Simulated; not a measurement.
Er IV, 65 electrons, occupied as [Xe] 4f11.

Calculated with a radial shooting solver on a logarithmic mesh with Libxc functionals: scalar-relativistic Kohn-Sham, r2SCAN, spin-polarised, spherical densities, finite nucleus; open shells are filled with parallel spins first (spin-orbit coupling, left out, can overturn this in heavy ions); meta-GGA in the generalised Kohn-Sham scheme; Fermi nuclear charge, rms radius 5.2516 fm.

Energy parts (eV):
total: -356056.76
kinetic: 385981.75
electron-nucleus: -871688.69
Hartree: 137192.60
exchange-correlation: -7542.42

Orbitals (lengths in bohr, moments of r in powers of bohr; r(90%) holds 90 % of the orbital's charge):
orbital	occ.	eigenvalue (eV)	<r^2>	<r^4>	<r>	r(90%)
1s up	1	-57476.98	0.0005681	8.656e-07	0.02037	0.0369
1s down	1	-57476.98	0.0005681	8.656e-07	0.02037	0.0369
2s up	1	-9706.800	0.008833	0.0001345	0.08645	0.134
2s down	1	-9706.795	0.008833	0.0001345	0.08644	0.134
2p up	3	-8586.029	0.007190	0.0001024	0.07673	0.125
2p down	3	-8586.017	0.007190	0.0001023	0.07673	0.125
3s up	1	-2210.695	0.05791	0.005062	0.2251	0.330
3s down	1	-2208.952	0.05786	0.005052	0.2250	0.330
3p up	3	-1868.046	0.05836	0.005359	0.2244	0.336
3p down	3	-1866.302	0.05830	0.005346	0.2242	0.335
3d up	5	-1438.595	0.04880	0.004224	0.2039	0.317
3d down	5	-1437.256	0.04872	0.004209	0.2037	0.317
4s up	1	-469.1083	0.2911	0.1231	0.5079	0.729
4s down	1	-465.4356	0.2912	0.1232	0.5080	0.729
4p up	3	-355.7667	0.3296	0.1624	0.5383	0.782
4p down	3	-352.1229	0.3298	0.1627	0.5385	0.783
4d up	5	-203.2386	0.3930	0.2518	0.5821	0.874
4d down	5	-199.6105	0.3942	0.2540	0.5827	0.875
5s up	1	-84.1971	1.691	4.207	1.227	1.77
5s down	1	-82.6254	1.725	4.386	1.239	1.78
5p up	3	-56.7675	2.282	7.892	1.421	2.07
5p down	3	-55.7125	2.332	8.252	1.437	2.09
4f up	7	-36.7434	0.7407	1.441	0.7567	1.29
4f down	4	-33.4696	0.7866	1.697	0.7751	1.33
5d up	0	-24.5496	4.765	38.00	2.031	3.08
5d down	0	-24.0581	4.893	40.14	2.057	3.12
6s up	0	-22.3534	9.993	143.2	2.991	4.27
6s down	0	-21.9974	10.22	150.1	3.024	4.32

The highest occupied level is 4f down at -33.470 eV. Summed over all electrons, <r^2> = 33.10 bohr^2, which gives a Langevin (diamagnetic) susceptibility term of -26.2 x 10^-6 cm^3/mol.

Time and hardware: the calculation behind this needed 0.25 s of wall time on one thread (processor not recorded).
